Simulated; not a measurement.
Consider the ligand exchange at a B–C bond: `BCC(C)C` + `FC1N[SiH2]1` → `BN1[SiH2]C1F` + `CC(C)C`.

Computed with an electronic-structure code on PBE0-D4/def2-TZVP structures; ΔE is electronic, products minus reactants. CCSD(T)/CBS adds triple-zeta CCSD(T) − MP2 to the extrapolated MP2 energy (def2 sets, frozen cores). DFT in def2-TZVPP. B3LYP here is the variant with VWN-RPA as its local correlation; programs differ in this. One conformer a species, not always the lowest.

```csv
level,ΔE (eV)
PBE-D4,-1.38
B2PLYP,-1.45
PBE0,-1.37
B3LYP,-1.44
CCSD/def2-TZVPP,-1.42
MP2/def2-QZVPP,-1.41
SCS-MP2/def2-QZVPP,-1.42
CCSD/CBS(def2),-1.38
```

(1) What does CCSD(T)/CBS give? (An estimate is asked.)

Largest T1 diagnostic among the species: 0.014.

## Answers

(1) The calculation gave: -1.39 eV. The listed levels differ from it by 0.01, -0.06, 0.02, -0.05, -0.03, -0.02, -0.03, 0.01 eV.

CCSD(T)/CBS has its own doubt, a few kJ/mol and more with outer-core shells, so smaller differences from it don't rank the levels.

Wall-clock times of runs on species here (8 to 16 atoms): PBE-D4/def2-TZVPP single point (4 runs), 1.5 to 3.7 s each; PBE0-D4/def2-TZVP vibrational analysis (3 runs), 83 s to 4.3 min each. They ran on 2 to 4 threads of Arm Neoverse V1 or Intel Xeon 6975P-C. The hosts were shared with other jobs. The program was a development build.
